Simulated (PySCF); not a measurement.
Several orderings of computed values.

Each SMILES stands for a single optimised conformer of the isolated species, non-relativistic unless stated. Electronic properties by PySCF.

Dipoles, sizes and rotational constants follow the conformer. The torsions of the flexible species, by atom-mapped SMILES:
- `[CH3:1][O:2][c:3]1[p:4][cH:5][c:6]([N:7]([CH3:8])[CH3:9])[s:10]1`: C1–O2–C3–P4 1°, C5–C6–N7–C8 161°
- `[CH3:1][O:2][CH2:3][P:4]([CH3:5])[CH:6]1[CH2:7][CH2:8]1`: C1–O2–C3–P4 -179°, O2–C3–P4–C5 48°, C3–P4–C6–C7 -166°
- `[CH3:1][CH:2]([CH3:3])[P@@H:4](=[O:5])[CH:6]1[CH2:7][CH2:8]1`: C1–C2–P4–O5 -59°, C2–P4–C6–C7 -102°
- `[CH3:1][CH2:2][CH2:3][PH:4][CH2:5][C:6]([CH3:7])=[O:8]`: C1–C2–C3–P4 178°, C2–C3–P4–C5 174°, C3–P4–C5–C6 -53°, P4–C5–C6–C7 120°
- `[CH2:1]=[CH:2][P:3]([CH3:4])[CH2:5][CH2:6][O:7][CH3:8]`: C1–C2–P3–C4 164°, C2–P3–C5–C6 -165°, P3–C5–C6–O7 -38°, C5–C6–O7–C8 172°
- `[CH3:1][C:2](=[S:3])[C@@H:4]1[O:5][CH:6]=[CH:7][Si@H:8]1[CH3:9]`: C1–C2–C4–O5 26°
- `[CH3:1][S:2][c:3]1[cH:4][o:5][c:6]([N:7]([CH3:8])[CH3:9])[p:10]1`: C1–S2–C3–C4 179°, O5–C6–N7–C8 -169°
- `[CH:1]#[C:2][SiH2:3][Si@@H:4]([PH2:5])[O:6][CH2:7][CH3:8]`: C2–Si3–Si4–P5 70°, Si3–Si4–O6–C7 -166°, Si4–O6–C7–C8 151°, H–P5–Si4–Si3 -57°, H–P5–Si4–Si3 36°

The conformers of `O=[PH]1CCCCCC1` aren't listed.

(1) Rank by smallest rotational constant, highest first (GFN2-xTB).
A. `COCP(C)C1CC1`
B. `C1(CC1)[P@H](=O)C(C)C`
C. `COC1=PC=C(N(C)C)S1`
D. `C=CP(C)CCOC`
E. `CCCPCC(C)=O`
F. `C#CC1=CC=CC([C]=[CH+])=C1` [radical]

(2) Rank by dipole moment, lowest first (PBE0/pcSseg-1 at GFN2-xTB geometries).
A. `O1[C@H]([Si@@H](C=C1)C)C(C)=S`
B. `C=CP(C)CCOC`
C. `CCCPCC(C)=O`
D. `COCP(C)C1CC1`

(3) By how much do the two ends of that ranking differ?

(4) Rank by HOMO energy, highest first (PBE0/pcSseg-1 at GFN2-xTB geometries).
A. `C=CP(C)CCOC`
B. `O=[PH]1CCCCCC1`
C. `CC(=S)[C@@H]1OC=C[Si@H]1C`
D. `CC(C)[P@@H](=O)C1CC1`
E. `CCCPCC(C)=O`
F. `COc1pcc(N(C)C)s1`

(5) Give the two extremes of that set in hartree.

(6) Rank by HOMO–LUMO gap, highest first (PBE0/pcSseg-1 at GFN2-xTB geometries).
A. `CSc1coc(N(C)C)p1`
B. `CC(C)[P@@H](=O)C1CC1`
C. `CC(=S)[C@@H]1OC=C[Si@H]1C`
D. `C=CP(C)CCOC`
E. `C(CC)PCC(=O)C`
F. `C#C[SiH2][Si@@H](P)OCC`
G. `COCP(C)C1CC1`

(7) By how much do the two ends of that ranking differ?

Answers

(1) B (1.021 GHz), A (0.909 GHz), D (0.820 GHz), E (0.758 GHz), F (0.686 GHz), C (0.495 GHz).

(2) D (1.60 D), B (1.82 D), C (2.67 D), A (3.18 D).

(3) By 1.58 D, between `CC(=S)[C@@H]1OC=C[Si@H]1C` and `COCP(C)C1CC1`.

(4) F (-5.26 eV), A (-6.06 eV), C (-6.27 eV), E (-6.87 eV), B (-7.31 eV), D (-7.55 eV).

(5) `CC(C)[P@@H](=O)C1CC1`: -0.278 Eh; `COc1pcc(N(C)C)s1`: -0.193 Eh.

(6) B (8.55 eV), G (7.93 eV), F (6.73 eV), E (6.27 eV), D (6.11 eV), A (5.25 eV), C (4.47 eV).

(7) By 4.08 eV, between `CC(C)[P@@H](=O)C1CC1` and `CC(=S)[C@@H]1OC=C[Si@H]1C`.

Timing: 10 timed runs behind this (inputs of 16 to 21 atoms) needed 28 s to 3 min of wall time each (median 50 s), on one thread of various AMD EPYC, Arm Neoverse and Intel Xeon processors (where recorded). Some hosts were shared with other jobs, which can slow a run.
